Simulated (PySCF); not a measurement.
# Circular dichroism: SMILES F[C@@H]1[SiH2]C[C@@H]1S[SiH3], C3H9FSSi2

Molfile (atoms numbered from 1):
```
C3H9FSSi2
     RDKit          3D

 16 16  0  0  0  0  0  0  0  0999 V2000
    0.2824   -0.2190   -1.5931 F   0  0  0  0  0  0  0  0  0  0  0  0
   -0.5186   -0.6955   -0.5720 C   0  0  2  0  0  0  0  0  0  0  0  0
   -2.1872    0.1573   -0.1082 Si  0  0  0  0  0  4  0  0  0  0  0  0
   -1.3543   -0.3150    1.5491 C   0  0  0  0  0  0  0  0  0  0  0  0
    0.0078   -0.4524    0.8492 C   0  0  2  0  0  0  0  0  0  0  0  0
    0.9007    1.1371    1.0109 S   0  0  0  0  0  0  0  0  0  0  0  0
    2.5995    0.8574   -0.2776 Si  0  0  0  0  0  4  0  0  0  0  0  0
   -0.6109   -1.7724   -0.7560 H   0  0  0  0  0  0  0  0  0  0  0  0
   -2.2224    1.5762   -0.4253 H   0  0  0  0  0  0  0  0  0  0  0  0
   -3.3812   -0.5838   -0.5047 H   0  0  0  0  0  0  0  0  0  0  0  0
   -1.6842   -1.2709    1.9547 H   0  0  0  0  0  0  0  0  0  0  0  0
   -1.3408    0.4073    2.3601 H   0  0  0  0  0  0  0  0  0  0  0  0
    0.6626   -1.2338    1.2403 H   0  0  0  0  0  0  0  0  0  0  0  0
    2.8329   -0.5789   -0.3333 H   0  0  0  0  0  0  0  0  0  0  0  0
    2.3376    1.4538   -1.5762 H   0  0  0  0  0  0  0  0  0  0  0  0
    3.6685    1.5415    0.4382 H   0  0  0  0  0  0  0  0  0  0  0  0
  1  2  1  0
  2  3  1  0
  3  4  1  0
  4  5  1  0
  5  6  1  0
  6  7  1  0
  5  2  1  0
  2  8  1  6
  3  9  1  0
  3 10  1  0
  4 11  1  0
  4 12  1  0
  5 13  1  1
  7 14  1  0
  7 15  1  0
  7 16  1  0
M  END
```

Method: TDDFT B3LYP/def2-SVPD circular dichroism and optical rotation, one conformer, gas phase in PySCF. Geometry: GFN2-xTB.

The molecule is flexible and this is one conformer; a measurement averages over conformers. States above about 6.6 eV (minus the energy of the highest occupied orbital) lie near or above the ionisation threshold and depend on the basis.

Q: What are the CIP labels of the stereocentres?

A: C2 R, C5 S.

Q: List the lowest 12 singlet excitations with oscillator and rotatory strengths.

A: Rotatory strengths R in 10⁻⁴⁰ esu² cm², velocity form and length form (origin at the centre of mass); f in length form.
```tsv
state	E (eV)	λ (nm)	f	R (velocity)	R (length)	main
1	5.28	235	0.004	-8.3	-7.7	HOMO→LUMO 0.63, HOMO→LUMO+1 0.18
2	5.50	226	0.004	-13.9	-13.7	HOMO→LUMO+1 0.62, HOMO→LUMO 0.31
3	5.60	221	0.019	+9.0	+8.2	HOMO→LUMO+2 0.72, HOMO→LUMO+1 0.18
4	6.08	204	0.015	+30.2	+29.1	HOMO→LUMO+3 0.96
5	6.43	193	0.0009	-3.7	-3.9	HOMO→LUMO+4 0.78, HOMO→LUMO+5 0.19
6	6.61	187	0.008	-2.8	-3.7	HOMO−1→LUMO 0.45, HOMO→LUMO+5 0.26
7	6.63	187	0.007	-7.0	-6.5	HOMO→LUMO+6 0.66, HOMO−1→LUMO 0.24
8	6.72	184	0.009	+34.2	+32.8	HOMO→LUMO+5 0.47, HOMO−1→LUMO 0.19
9	6.92	179	0.008	-5.1	-3.2	HOMO→LUMO+7 0.62, HOMO−2→LUMO 0.18
10	6.94	179	0.015	-32.8	-34.2	HOMO−1→LUMO+1 0.70, HOMO→LUMO+7 0.12
11	6.96	178	0.017	+19.7	+18.5	HOMO−2→LUMO 0.49, HOMO→LUMO+8 0.16
12	7.08	175	0.014	-3.0	-1.8	HOMO−1→LUMO+2 0.56, HOMO→LUMO+8 0.15
```

Among the states computed, the strongest CD band (largest |R|) is state 8. The largest dissymmetry factor in size, g = 4R/(D+G), with D and G the electric and magnetic dipole strengths, is -0.047 for state 5 (velocity form, f = 0.0008), among bands with |R| over 0.5. The mirror image has the same energies and oscillator strengths and all R with the opposite sign.

The PySCF run behind this (16 atoms in its input) needed 1.9 min of wall time on one thread of Arm Neoverse V2, with a peak memory of 0.99 GiB. The host was shared with other jobs, which can slow a run.
